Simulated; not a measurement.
Reactions of CH5InS (`C[S][InH2]`).

Calculated with an electronic-structure code (gas phase, PBE0-D4/def2-TZVP geometries, no zero-point term in ΔE). CCSD(T)/CBS adds triple-zeta CCSD(T) − MP2 to the extrapolated MP2 energy (def2 sets, frozen cores). This one scheme is used for every species. Functionals use def2-TZVPP. def2 core potentials past Kr. For Ge, In, Se, Sn outer-core shells are correlated without core-valence functions, which leaves a few kJ/mol of doubt a bond. Scalar relativity is left out up to krypton. Each species was taken in one conformer, which may not be the lowest.

```csv
reaction,CCSD(T)/CBS(def2) (kJ/mol)
`C[S][InH2]` + `B[N](C)[GeH3]` → `C[N]([GeH3])[InH2]` + `BSC`,107
`C[S][InH2]` + `CCCCC(C)C` → `C[CH](C)[InH2]` + `CCCCSC`,?
`C[S][InH2]` + H₂S → `[SH][InH2]` + CH₃SH,-7
`C[S][InH2]` + `C[Se][SiH](O)F` → `CO[SiH](F)[Se]C` + `[SH][InH2]`,39
`C[S][InH2]` + `BN(C)CC` → `CC[N](C)[InH2]` + `BSC`,118
`C[S][InH2]` + `NCC(F)F` → `F[CH](F)[InH2]` + `CSCN`,?
`C[S][InH2]` + `[NH2][InH][OH]` → `C[NH][InH][OH]` + `[SH][InH2]`,?
`C[S][InH2]` + H–F → `[F][InH2]` + CH₃SH,20
`C[S][InH2]` + `[SiH3]B[CH2][SnH3]` → `[SiH3]B[CH2][InH2]` + `C[S][SnH3]`,9
`C[S][InH2]` + `C=CC` → `C=C[CH2][InH2]` + CH₃SH,104
```

Question: Fill in the missing values. (Estimate.)

Answer: Computed: `C[S][InH2]` + `CCCCC(C)C` → `C[CH](C)[InH2]` + `CCCCSC`: +137.9 kJ/mol; `C[S][InH2]` + `NCC(F)F` → `F[CH](F)[InH2]` + `CSCN`: +169.4 kJ/mol; `C[S][InH2]` + `[NH2][InH][OH]` → `C[NH][InH][OH]` + `[SH][InH2]`: +23.4 kJ/mol.

Largest T1 diagnostic: 0.016, for `[F][InH2]`.

Wall times of runs on species here (2 to 23 atoms): PBE0-D4/def2-TZVPP single point (26 runs), 0.15 to 10 s each on 2 to 8 threads, plus one NVIDIA H100 GPU for 4 of the runs; PBE0-D4/def2-TZVP vibrational analysis (20 runs), 1.2 s to 17 min each on 2 to 8 threads, plus one NVIDIA H100 GPU for 2 of the runs. They ran on various AMD EPYC, Arm Neoverse and Intel Xeon processors (where recorded). Some hosts and some GPUs were shared, so the times are rough. The program was a development build.
